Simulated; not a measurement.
Results of a calculation; reference values are marked as such.
Hs, configuration [Rn] 5f14 6d6 7s2.

Level of theory: scalar-relativistic Kohn-Sham, LDA (Slater exchange, Perdew-Wang correlation), spin-polarised, spherical densities, finite nucleus; open shells are filled with parallel spins first (spin-orbit coupling, left out, can overturn this in heavy ions); Fermi nuclear charge, rms radius 5.97 fm (estimated from 0.836 A^(1/3) + 0.57 fm) (a radial shooting solver on a logarithmic mesh with Libxc functionals).

Energy parts (eV):
| part | energy |
|---|---|
| total | -1156624.42 |
| kinetic | 1484790.98 |
| electron-nucleus | -3041946.27 |
| Hartree | 417310.93 |
| exchange-correlation | -16780.07 |

Orbitals (lengths in bohr, moments of r in powers of bohr; r(90%) holds 90 % of the orbital's charge):
orbital,occ.,eigenvalue (eV),r(90%)
1s up,1,-173999.9,0.0199
1s down,1,-173999.9,0.0199
2s up,1,-34792.38,0.0696
2s down,1,-34792.28,0.0696
2p up,3,-26822.74,0.0717
2p down,3,-26822.65,0.0717
3s up,1,-9222.848,0.169
3s down,1,-9222.802,0.169
3p up,3,-7084.117,0.185
3p down,3,-7084.071,0.185
3d up,5,-5679.157,0.175
3d down,5,-5679.087,0.175
4s up,1,-2572.525,0.350
4s down,1,-2572.442,0.350
4p up,3,-1879.156,0.392
4p down,3,-1879.075,0.392
4d up,5,-1344.343,0.413
4d down,5,-1344.250,0.413
4f up,7,-832.1207,0.408
4f down,7,-832.0335,0.408
5s up,1,-637.9661,0.685
5s down,1,-637.7865,0.685
5p up,3,-409.1199,0.793
5p down,3,-408.9491,0.793
5d up,5,-218.0278,0.920
5d down,5,-217.8342,0.919
5f up,7,-43.0963,1.23
5f down,7,-42.6604,1.22
6s up,1,-105.2412,1.45
6s down,1,-104.3768,1.44
6p up,3,-47.9939,1.86
6p down,3,-46.4777,1.85
6d up,5,-6.1064,3.20
6d down,1,-4.2775,3.40
7s up,1,-8.4899,4.01
7s down,1,-7.0568,4.23

The highest occupied level is 6d down at -4.277 eV. Summed over all electrons, <r^2> = 82.83 bohr^2, which gives a Langevin (diamagnetic) susceptibility term of -65.6 x 10^-6 cm^3/mol. The density falls to 0.001 e/bohr^3 at r = 4.61 bohr.

Cost: the calculation behind this took 0.27 s on one thread (processor not recorded).
